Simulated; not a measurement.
Computed with an electronic-structure code on PBE0-D4/def2-TZVP structures; ΔE is electronic, products minus reactants. CBS: MP2 limit from def2 TZ/QZ plus the TZ coupled-cluster correction, frozen cores. This one scheme is used for every species. Functionals use def2-TZVPP. For Ge outer-core shells are correlated without core-valence functions, which leaves a few kJ/mol of doubt a bond. Scalar relativity is left out up to krypton. Each species was taken in one conformer, which may not be the lowest.

Reaction (ligand exchange at a Ge–C bond): `C=[CH][GeH2][OH]` + `N[SiH3]` → `[OH][GeH2][NH][SiH3]` + `C=C`

Question: Is it downhill or uphill in electronic energy at CCSD(T)/CBS, and by how much? (Estimate.)

Answer: Computed: Downhill: ΔE = -39.0 kJ/mol.

Question: What do these levels give: PBE0-D4, ωB97M-V, MP2/def2-TZVPP, HF/def2-QZVPP, MP2/def2-QZVPP, HF/CBS(def2)? (An estimate is asked.)

Answer: The calculation gave: PBE0-D4 -34.3, ωB97M-V -37.0, MP2/def2-TZVPP -39.3, HF/def2-QZVPP -45.9, MP2/def2-QZVPP -39.4, HF/CBS(def2) -46.0 kJ/mol.

Largest T1 diagnostic among the species: 0.012.

In def2-TZVPP, CCSD(T) changes the Hartree–Fock value by +5.5 kJ/mol (the triples alone add +0.4 kJ/mol) and MP2 changes it by +5.6 kJ/mol.

Wall-clock times of runs on species here (6 to 11 atoms): PBE0-D4/def2-TZVPP single point (4 runs), 0.5 to 2.6 s each; CCSD(T)/def2-TZVPP single point (4 runs), 2.7 s to 2.3 min each. They ran on 2 to 4 threads of AMD EPYC 7R13 or Arm Neoverse V2. The hosts were shared, so the times are rough. The program was a development build.
